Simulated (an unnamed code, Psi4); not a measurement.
Input for the unnamed code:
Unnamed-code input:
```yaml
crystal:
  periodic: [false, false, false]
  atoms:
    - {symbol: O, position_ang: [1.38862697, -0.50655432, 0.02194566]}
    - {symbol: C, position_ang: [0.63163470, 0.66843375, -0.19835464]}
    - {symbol: C, position_ang: [-0.80964679, 0.23574802, -0.47099206]}
    - {symbol: O, position_ang: [-1.37630039, -0.40343259, 0.64080028]}
    - {symbol: H, position_ang: [2.30215418, -0.26736004, 0.20373679]}
    - {symbol: H, position_ang: [0.65745438, 1.31370296, 0.68995200]}
    - {symbol: H, position_ang: [1.01699273, 1.22851647, -1.06037086]}
    - {symbol: H, position_ang: [-1.42832720, 1.11028504, -0.68117583]}
    - {symbol: H, position_ang: [-0.81625899, -0.43066573, -1.34505395]}
    - {symbol: H, position_ang: [-0.76255508, -1.09967399, 0.90702455]}
basis:
  gaussian:
    orbitals: STO-3G
hamiltonian:
  xc: {name: wB97X}
accuracy: high
```

Question: Give the equivalent Psi4 input.

Answer: Several could match; the one computed here: 
```
memory 2 GB

molecule {
0 1
  O     1.38862697   -0.50655432    0.02194566
  C     0.63163470    0.66843375   -0.19835464
  C    -0.80964679    0.23574802   -0.47099206
  O    -1.37630039   -0.40343259    0.64080028
  H     2.30215418   -0.26736004    0.20373679
  H     0.65745438    1.31370296    0.68995200
  H     1.01699273    1.22851647   -1.06037086
  H    -1.42832720    1.11028504   -0.68117583
  H    -0.81625899   -0.43066573   -1.34505395
  H    -0.76255508   -1.09967399    0.90702455
}

set basis sto-3g
set scf_type pk
set puream true
set d_convergence 1e-8
set dft_radial_points 99
set dft_spherical_points 590

energy('wb97x')
print_variables()
```

Both were run: the unnamed code gave -227.145126 Eh and Psi4 -227.145126 Eh, 0.000 mEh apart.
